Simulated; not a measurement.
A set of 12 reactions (ligand exchange), with CCSD(T)/CBS values in kJ/mol:

| reaction | ΔE |
| --- | --- |
| `C[SiH2][SiH](O)O` + `[NH2][GeH3]` → `C[SiH2][NH][GeH3]` + `O[SiH2]O` | -78.0 |
| `B[SiH](F)Br` + H₂S → `B[SiH](F)S` + HBr | 28.8 |
| `BBCl` + `[SH][GaH][Cl]` → `B[S][GaH][Cl]` + `BCl` | -98.5 |
| `[CH3][GeH2][SiH2]Cl` + `C[SiH2]O` → `C[SiH2][O][GeH2][CH3]` + `[SiH3]Cl` | -30.3 |
| `C=C([BH][AlH2])OC` + H–F → `F[BH][AlH2]` + `C=COC` | -111.3 |
| `FC[SiH](F)S` + H–F → `F[SiH](F)S` + `CF` | -162.8 |
| `CC[SiH](F)[AlH2]` + `NBO` → `OB[NH][AlH2]` + `CC[SiH2]F` | -102.1 |
| `C[O][AlH][BH]S` + HCl → `C[O][AlH][Cl]` + `BS` | -192.9 |
| `CNB(C)[SiH3]` + `OC(F)[SiH3]` → `FC([SiH3])O[SiH3]` + `CBNC` | -100.9 |
| `C[CH2][Al]([OH])[F]` + NH₃ → `C[CH2][Al]([NH2])[OH]` + H–F | 101.0 |
| `[BH2][GaH][SiH3]` + `NC(O)(F)F` → `OC(F)(F)N[SiH3]` + `[BH2][GaH2]` | -23.1 |
| `[CH3][GeH]([OH])[F]` + `[SiH3]S` → `[OH][GeH]([F])[S][SiH3]` + CH₄ | -61.9 |

Computed with an electronic-structure code on PBE0-D4/def2-TZVP structures; ΔE is electronic, products minus reactants. CCSD(T)/CBS adds triple-zeta CCSD(T) − MP2 to the extrapolated MP2 energy (def2 sets, frozen cores). This one scheme is used for every species. Functionals use def2-TZVPP. B3LYP here is the variant with VWN-RPA as its local correlation; programs differ in this. For Br, Ga, Ge outer-core shells are correlated without core-valence functions, which leaves a few kJ/mol of doubt a bond. Scalar relativity is left out up to krypton. Each species was taken in one conformer, which may not be the lowest. Close contacts that the SMILES don't draw, and that count in the energies: Br···B 2.66 Å in `B[SiH](F)Br`; S···B 2.08 Å in `B[SiH](F)S`.

Question: Give the mean, mean absolute and largest difference (level minus CCSD(T)/CBS, kJ/mol) for: r2SCAN-D4, PBE0-D4, B3LYP-D4, ωB97X-V, PBE, r2SCAN, PBE0, B3LYP, HF/def2-TZVPP, SCS-MP2/def2-TZVPP, CCSD/def2-TZVPP, CCSD(T)/def2-TZVPP, HF/def2-QZVPP, MP2/def2-QZVPP. (Estimate.)

Answer: The calculation gave: 
| level | mean | mean absolute | largest |
| --- | --- | --- | --- |
| r2SCAN-D4 | 0.5 | 5.0 | -11.8 |
| PBE0-D4 | 6.1 | 9.4 | 16.4 |
| B3LYP-D4 | -0.1 | 3.1 | -8.1 |
| ωB97X-V | -0.5 | 4.0 | -13.1 |
| PBE | 9.2 | 13.1 | 24.1 |
| r2SCAN | 0.4 | 5.5 | -11.5 |
| PBE0 | 5.8 | 9.0 | 16.5 |
| B3LYP | -0.4 | 6.1 | -20.1 |
| HF/def2-TZVPP | -9.9 | 20.7 | 39.9 |
| SCS-MP2/def2-TZVPP | -6.7 | 7.4 | -13.8 |
| CCSD/def2-TZVPP | -1.7 | 3.8 | -10.4 |
| CCSD(T)/def2-TZVPP | -1.1 | 1.9 | -5.1 |
| HF/def2-QZVPP | -10.6 | 21.9 | 40.5 |
| MP2/def2-QZVPP | -5.5 | 5.9 | -10.0 |

The largest T1 diagnostic in the set is 0.015, for `C[O][AlH][BH]S` (customary mark 0.02).

CCSD(T)/CBS is a level of theory with its own doubt, and the functionals carry their triple-zeta basis error, so these figures describe this set and don't rank the functionals.

Wall times of runs on species here (2 to 15 atoms): PBE0-D4/def2-TZVPP single point (46 runs), 0.15 to 6 s each on 2 to 4 threads, plus one NVIDIA H100 GPU for 2 of the runs; wB97X-V/def2-TZVPP single point (46 runs), 0.4 to 14 s each on 2 to 4 threads, plus one NVIDIA H100 GPU for 2 of the runs; MP2/def2-QZVPP single point (32 runs), 2.5 to 54 s each on 2 to 4 threads, plus one NVIDIA H100 GPU for 2 of the runs; PBE0-D4/def2-TZVP vibrational analysis (37 runs), 1.2 s to 4.3 min each on 2 to 4 threads, plus one NVIDIA H100 GPU for one of the runs. They ran on various AMD EPYC, Arm Neoverse and Intel Xeon processors (where recorded). Some hosts and some GPUs were shared, and the program was a development build.
